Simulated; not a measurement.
Results of a calculation; reference values are marked as such.
All-electron atom: Cf+ in [Hg] 5f10 6p5 7s1 6f1 (not the ground configuration).

Code: a radial shooting solver on a logarithmic mesh with Libxc functionals. Model: scalar-relativistic Kohn-Sham, PBE, spin-polarised, spherical densities, finite nucleus; open shells are filled with parallel spins first (spin-orbit coupling, left out, can overturn this in heavy ions); Fermi nuclear charge, rms radius 5.84 fm (estimated from 0.836 A^(1/3) + 0.57 fm).

Energy parts (hartree):
total: -32911.6515
kinetic: 39782.7735
electron-nucleus: -84257.2165
Hartree: 12092.2973
exchange-correlation: -529.5057

Orbitals (lengths in bohr, moments of r in powers of bohr; r(max) is where P^2 peaks):
orbital  occ.  eigenvalue (hartree)    r(max)      <r^2>
1s up       1             -4979.576  0.007212  0.0002180
1s down     1             -4979.574  0.007212  0.0002180
2s up       1             -954.8332   0.04370   0.003227
2s down     1             -954.8316   0.04370   0.003227
2p up       3             -774.7728   0.03806   0.002991
2p down     3             -774.7707   0.03806   0.002991
3s up       1             -246.2886    0.1242    0.02069
3s down     1             -246.2687    0.1242    0.02069
3p up       3             -197.0219    0.1286    0.02278
3p down     3             -197.0007    0.1286    0.02278
3d up       5             -158.2875    0.1055    0.01908
3d down     5             -158.2706    0.1055    0.01908
4s up       1             -65.38319    0.2757    0.09418
4s down     1             -65.36940    0.2758    0.09419
4p up       3             -49.32622    0.2978     0.1119
4p down     3             -49.31444    0.2978     0.1119
4d up       5             -34.57920    0.3003     0.1212
4d down     5             -34.56606    0.3003     0.1211
4f up       7             -19.47808    0.2577     0.1159
4f down     7             -19.45813    0.2577     0.1158
5s up       1             -15.31461    0.5638     0.3889
5s down     1             -15.25329    0.5634     0.3879
5p up       3             -10.21258    0.6300     0.5004
5p down     3             -10.13511    0.6293     0.4986
5d up       5              -5.23273    0.7045     0.6807
5d down     5              -5.14017    0.7031     0.6776
6s up       1              -2.65004     1.186      1.870
6s down     1              -2.54315     1.186      1.883
6p up       3              -1.44824     1.432      2.932
6p down     2              -1.35515     1.438      2.985
5f up       7              -0.73274    0.8717      1.617
5f down     3              -0.62935    0.8684      1.657
7s up       1              -0.51336     2.877      11.49
6d up       0              -0.45788     2.050      7.333
7s down     0              -0.45751     2.913      11.58
6d down     0              -0.39158     2.087      7.635
7p up       0              -0.30316     3.795      20.88
7p down     0              -0.24661     3.780      19.46
6f up       1              -0.09634     7.399      71.61

The highest occupied level is 6f up at -2.621 eV. The configuration is held as typed, so some empty levels lie below it. The electron density at the nucleus is 1.149e+07 e/bohr^3 (large components only). Summed over all electrons, <r^2> = 132.6 bohr^2, which gives a Langevin (diamagnetic) susceptibility term of -105 x 10^-6 cm^3/mol. The spin density at the nucleus is 347.1 e/bohr^3 (1s -1.2, 2s -1.1, 3s -15.6, 4s 16.3, 5s -55.8, 6s 23.2, 7s 381.3). The density falls to 0.001 e/bohr^3 at r = 4.42 bohr.

Time and hardware: the run behind this took 0.53 s of wall time on one thread (processor not recorded).
